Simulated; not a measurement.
Species: neutral hassium. Configuration: [Rn] 5f12.5 6d7 7s2 7p0.5 (fractional occupations, a model configuration). Calculated with a radial shooting solver on a logarithmic mesh with Libxc functionals: scalar-relativistic Kohn-Sham, r2SCAN, spin-polarised, spherical densities, finite nucleus; open shells are filled with parallel spins first (spin-orbit coupling, left out, can overturn this in heavy ions); meta-GGA in the generalised Kohn-Sham scheme; Fermi nuclear charge, rms radius 5.97 fm (estimated from 0.836 A^(1/3) + 0.57 fm).

Unscreened Slater integrals over Kohn-Sham orbitals (hartree). They are taken over the spin-up orbitals.

\begin{tabular}{lr}
integral & value \\ \hline
F0(7p,7p) & 0.20587 \\
F2(7p,7p) & 0.10612 \\
F0(7p,6d) & 0.26091 \\
F2(7p,6d) & 0.081887 \\
G1(7p,6d) & 0.042684 \\
G3(7p,6d) & 0.031762 \\
F0(7p,7s) & 0.24857 \\
G1(7p,7s) & 0.11281 \\
F0(6d,6d) & 0.48015 \\
F2(6d,6d) & 0.25201 \\
F4(6d,6d) & 0.16751 \\
F0(6d,7s) & 0.39074 \\
G2(6d,7s) & 0.13679 \\
F0(7s,7s) & 0.34611 \\
\end{tabular}

Derived for the open shells (J is the average intra-shell exchange parameter used in DFT+U). 6d: Racah B = F2/49 - 5 F4/441 = 0.003244 hartree, C = 35 F4/441 = 0.01329 hartree, C/B = 4.10, F4/F2 = 0.665, J = (F2 + F4)/14 = 0.02997 hartree. 7p: J = F2/5 = 0.02122 hartree.

Run time: the run behind this took 0.45 s of wall time on one thread of Arm Neoverse N1. The host was shared with other jobs.
